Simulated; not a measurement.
Basis-set series for C2H11AlFNSi, SMILES `[CH3][Al-]([CH3])([F])[NH2+][SiH3]`. Total charge 0; spin multiplicity 1. All single points use the PBE0-D4/def2-TZVP geometry. It is one conformer, not always the lowest.

| functional | basis | functions | energy (Eh) | HOMO (eV) | LUMO (eV) |
| --- | --- | --- | --- | --- | --- |
| PBE0-D4 | def2-SVP | 147 | -768.65030 | -6.99 | -0.22 |
| PBE0-D4 | def2-TZVPP | 362 | -769.11995 | -7.08 | -0.65 |
| ωB97M-V | def2-SVP | 147 | -768.98631 | -9.23 | 1.56 |
| ωB97M-V | def2-TZVPP | 362 | -769.46792 | -9.33 | 0.92 |

(1) Give the rows for def2-QZVPP. (An estimate is asked.)

Answers

(1) Computed: 
```json
{"functional": "PBE0-D4", "basis": "def2-QZVPP", "functions": "698", "energy (Eh)": "-769.15197", "HOMO (eV)": "-7.10", "LUMO (eV)": "-0.81"}
{"functional": "ωB97M-V", "basis": "def2-QZVPP", "functions": "698", "energy (Eh)": "-769.49794", "HOMO (eV)": "-9.35", "LUMO (eV)": "0.55"}
```

Positive LUMOs are unbound and depend on the basis.

Wall times of runs on this molecule (17 atoms): PBE0-D4/def2-SVP single point, 0.95 s; PBE0-D4/def2-TZVP relaxation, 65 s. They ran on 4 threads of AMD EPYC 9R45. The hosts were shared, so the times are rough. The program was a development build.
